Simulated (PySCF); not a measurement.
C2H4AlCl2NO, neutral, multiplicity 1. Atoms are numbered in the order given.

```xyz
11

Al     0.5317     0.2149    -0.5736
Cl     1.0700     1.9189     0.6001
Cl     1.6687    -1.5436    -0.1422
O     -0.0291     0.4640    -2.1881
H      0.5949     0.7212    -2.8839
C     -3.4482    -0.9074     1.4519
C     -2.2147    -0.5511     0.7848
N     -1.2212    -0.2652     0.2521
H     -3.3684    -1.9317     1.8676
H     -4.2892    -0.8728     0.7312
H     -3.6482    -0.1953     2.2774
```
Charge 0, spin multiplicity 1.

Geometry: PBE-D3(BJ)/def2-SVP. Other conformers were not sampled.

Level of theory: PBE/pcSseg-1 (PySCF).

GIAO shieldings, no solvent; atoms alike by connectivity are averaged. δ = σ(ref) − σ: ³⁵Cl against HCl (σ = 936.5 ppm); ¹⁷O against H2O (σ = 334.3 ppm); ¹H against TMS (σ = 31.49 ppm); ¹³C against TMS (σ = 182.0 ppm); ¹⁵N against NH3 (σ = 267.0 ppm), references at their B3LYP-D3(BJ)/def2-TZVP geometries, non-relativistic (without spin–orbit terms, shifts of atoms bonded to Cl or Br come out too high).

Problem. Estimate the chemical shifts. (Estimate from the structure and the level; the computed values follow.)

Solution. 
```
nucleus         atoms  count  δ (ppm)
-------  ------------  -----  -------
³⁵Cl         Cl2, Cl3      2     17.3
¹⁷O                O4      1     54.2
¹H       H9, H10, H11      3     2.84
¹H                 H5      1     1.58
¹³C                C7      1    122.7
¹³C                C6      1      4.7
¹⁵N                N8      1    235.5
```
